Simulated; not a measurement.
One start relaxed at several levels (unnamed code in def2-TZVP with def2 ECPs; correlated levels with the program's default frozen cores; PBE unrestricted, r2SCAN unrestricted, B3LYP (VWN5) unrestricted, PBE0 unrestricted, CCSD(T) unrestricted): CsCl, multiplicity 1.

```xyz
2

Cs    -0.9118    -0.7819    -0.8311
Cl     0.9118     0.7819     0.8311
```
Charge 0, spin multiplicity 1.

CCSD(T) started from a stationary point reached with PBE0/def2-TZVP with def2 ECPs. Bonds are judged by distance (1.2 times the sum of covalent radii, 1.32 for bridging hydrogen, 1.5 where pieces are held stiffly; atoms across a flat four-ring of two O, N, S or halogen bridges, and doubly bridged s-block atoms, are not joined).

```tsv
level	first stationary point	lowering from it (kcal/mol)	final structure	point group	Cl–Cs bonds (Å)	lowest mode (cm⁻¹)	rough cost (core-s, shared machine)
PBE	minimum	0.0	same bonds	C∞v	2.928	210	20
r2SCAN	minimum	0.0	same bonds	C∞v	2.943	211	30
B3LYP (VWN5)	minimum	0.0	same bonds	C∞v	2.961	206	30
PBE0	minimum	0.0	same bonds	C∞v	2.927	213	20
CCSD(T)	minimum	0.0	same bonds	C∞v	2.984	202	300 (from a pre-relaxed start)
```

No other multiplicity that converged ends lower. Spin–orbit coupling is left out, which matters for heavy atoms.
PBE, r2SCAN, B3LYP (VWN5), PBE0: At the end point <S²> = 0.00.
CCSD(T): At the end point <S²> of the reference = 0.00.
CCSD(T): Frozen orbitals beyond the core potentials: 5.
